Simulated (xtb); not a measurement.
BiCl3, triplet, at a GFN2-xTB geometry (such geometries of metal compounds can be far from the true shape) (a higher spin typed on purpose: for a closed-shell molecule this is an excited state). Base run: GFN1-xTB in xtb.

Here is a job for xtb.
```
$ xtb mol.xyz --gfn 1 --chrg 0 --uhf 2 --json

# file mol.xyz
4

Bi    -0.26923183     0.28442521     0.37204581
Cl    -0.37420502    -2.63028886     0.22308225
Cl     0.69551260     2.34349544    -0.66197437
Cl     0.99317725    -1.10187085    -1.37756686
```

The base run was repeated with changes; each row names its change, and settings that it needs were set with it.

| change | ΔE vs base (eV) | SCF cycles | dipole (D) |
|---|---|---|---|
| base | 0.00 | 10 | 4.62 |
| charge = 0; multiplicity = 7 | 14.19 | 16 | 0.85 |
| charge = 0; multiplicity = 5 | 6.00 | 13 | 3.30 |
| charge = 1; multiplicity = 4 | 14.70 | 14 | - |
| charge = 0; multiplicity = 1 | -0.45 | 31 | 6.56 |
| charge = 2; multiplicity = 3 | 32.33 | 17 | - |
| charge = 1; multiplicity = 2 | 12.89 | 15 | - |
| charge = -1; multiplicity = 2 | -8.91 | 12 | - |

All states are at the same geometry, so the differences are vertical. In GFN-xTB differences between charges lack an empirical shift and aren't ionisation energies, and spin states lack spin polarisation.
